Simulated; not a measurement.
Correlation energies from several functionals, in hartree. Species: Rh4+ [Kr] 4d5; Mg [Ne] 3s2; Rb [Kr] 5s1; Ne [Ne]. All-electron calculation, non-relativistic Kohn-Sham, exchange-only PBE, spin-polarised, spherical densities, point nucleus. Program: a radial shooting solver on a logarithmic mesh with Libxc functionals. Every spin shell is full or empty, so the densities are truly spherical. Functionals are evaluated on that one density, not self-consistently.

functional     Rh4+        Mg       Rb        Ne
PW92        -3.9643  -0.88652  -3.3429  -0.73923
PZ          -3.9556  -0.88393  -3.3410  -0.73661
Chachiyo    -3.9069  -0.86940  -3.2953  -0.72372
PBE         -2.1570  -0.40739  -1.7967  -0.34560
PBEsol      -2.4494  -0.48189  -2.0530  -0.40707
LYP         -2.0680  -0.46019  -1.7818  -0.38267
PW91        -2.3415  -0.44701  -1.9488  -0.37703
AM05        -3.6877  -0.79693  -3.0903  -0.66418
SCAN        -2.1408  -0.41010  -1.7970  -0.34362
B95         -2.6356  -0.46783  -2.1613  -0.38677
Tao-Mo      -2.0768  -0.36729  -1.7172  -0.30986

Cost: 4 timed runs behind this took 0.11 to 0.2 s of wall time each, on one thread (processor not recorded).
